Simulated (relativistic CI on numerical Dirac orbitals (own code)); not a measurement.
## Sensitivity of the levels of Hs I to α and to the nuclear radius

Computed by Dirac-Coulomb-Breit CI, orbitals from a KLI potential per configuration, valence Slater integrals scaled by 0.85, P86 correlation energy added to each configuration, derivatives by finite differences, QED left out (own radial code, finite nucleus).

Configuration list (outside the closed core [Rn] 5f14): 6d⁶7s², 6d⁷7s, 6d⁸, 6d⁶7s7p, 6d⁷7p, 6d⁵7s²8s, 6d⁵7s²7d. Levels of other configurations are missing.

With x = (α/α₀)² − 1 an excitation energy changes as ω = ω₀ + qx; K = 2q/ω₀ is the relative enhancement. Terms are leading LS components, so labels can repeat. The field-shift factor is F = δν/δ⟨r²⟩ for the transition from the lowest level.

Lowest level 6d⁶7s² ⁵D4.

```tsv
Level	ω₀ (cm⁻¹)	q (cm⁻¹)	K	F (GHz/fm²)
6d⁶7s² ³P2	1732.0	2555	2.95	-19.9
6d⁶7s² ⁵D3	7317.8	3679	1.01	30.5
6d⁶7s² ⁵D0	7753.0	2054	0.53	15.2
6d⁶7s² ⁵D1	8564.9	4680	1.09	24.5
6d⁶7s² ⁵D4	11549.6	1958	0.339	22.3
6d⁶7s² ³F2	14782.9	6716	0.909	6.2
6d⁶7s² ³G5	15030.8	7968	1.06	-9.31
6d⁶7s² ³H6	15849.7	2233	0.282	31.2
6d⁶7s² ³F3	16739.1	5556	0.664	18.5
6d⁶7s² ⁵D2	16822.5	12530	1.49	22.2
6d⁷7s ⁵F5	19656.4	70050	7.13	-411
6d⁶7s7p ⁷D°4	20670.9	26990	2.61	-364
6d⁶7s² ³D1	22010.6	9212	0.837	8.15
6d⁶7s² ³H4	22062.8	14180	1.29	-6.35
6d⁶7s² ³D2	22365.6	9220	0.824	4.34
6d⁶7s² ³P0	22602.9	6967	0.616	14.1
6d⁶7s² ³G4	23518.9	10360	0.881	13.4
6d⁶7s² ³P0	23608.6	6709	0.568	32.1
6d⁶7s² ³D3	24543.0	22900	1.87	-63.1
6d⁶7s7p ⁷D°5	24654.3	37010	3	-380
6d⁶7s7p ⁷D°3	25597.7	30190	2.36	-345
6d⁷7s ⁵F4	25615.5	73410	5.73	-409
6d⁶7s² ¹F3	25643.4	7637	0.596	12.1
```

Correlation outside the listed configurations is missing or only estimated: errors of thousands of cm⁻¹ between configurations and terms are usual at this charge. Rates and lifetimes follow the computed energies and can be off by large factors. The fine structure of a lone outer electron comes out too small, for d and f at times inverted, and misplaced configurations move strength between like terms.
